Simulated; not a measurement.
Species: Ni4+. Configuration: [Ar] 3d6 (the NIST ground configuration). All-electron calculation, scalar-relativistic Kohn-Sham, MS2 meta-GGA, spin-polarised, spherical densities, finite nucleus; open shells are filled with parallel spins first; meta-GGA in the generalised Kohn-Sham scheme; Fermi nuclear charge, rms radius 3.7757 fm. Program: a radial shooting solver on a logarithmic mesh with Libxc functionals.

Local quantities along the radius. ELF = 1/(1 + alpha^2) is the electron localisation function; alpha = (tau - tau_W)/tau_unif compares the Pauli kinetic energy density with that of the uniform gas (summed over spins). tau is taken from the large components.

```
   r/bohr * ELF (the largest magnitude, 1, reaches the edge; | marks zero)
 0.002865 |                                                      *
  0.00323 |                                                      *
 0.003642 |                                                      *
 0.004107 |                                                      *
  0.00463 |                                                      *
 0.005221 |                                                      *
 0.005839 |                                                      *
 0.006584 |                                                      *
 0.007423 |                                                      *
  0.00837 |                                                      *
 0.009437 |                                                      *
  0.01064 |                                                      *
   0.0119 |                                                      *
  0.01342 |                                                      *
  0.01513 |                                                      *
  0.01706 |                                                      *
  0.01923 |                                                      *
  0.02169 |                                                      *
  0.02445 |                                                      *
  0.02735 |                                                     *
  0.03083 |                                                     *
  0.03477 |                                                    *
   0.0392 |                                                   *
   0.0442 |                                                *
  0.04983 |                                          *
  0.05574 |                                   *
  0.06284 |                          *
  0.07085 |                   *
  0.07989 |               *
  0.09007 |               *
   0.1016 |                  *
   0.1136 |                        *
   0.1281 |                               *
   0.1444 |                                      *
   0.1628 |                                          *
   0.1836 |                                            *
    0.207 |                                            *
   0.2315 |                                         *
    0.261 |                                  *
   0.2943 |                       *
   0.3318 |             *
   0.3741 |         *
   0.4218 |             *
   0.4756 |                      *
    0.532 |                                *
   0.5998 |                                       *
   0.6763 |                                          *
   0.7625 |                                           *
   0.8597 |                                         *
   0.9694 |                                      *
    1.084 |                                *
    1.222 |                        *
    1.378 |               *
    1.554 |        *
    1.752 |   *
    1.976 | *
     2.21 |*
    2.491 *
    2.809 *
    3.167 *
```

On this mesh the ELF has minima near r = 0.090, 0.37 bohr, which separate the shells, and maxima near 0.18 (0.82), 0.76 (0.79).

Run time: the calculation behind this took 0.14 s of wall time on one thread (processor not recorded).
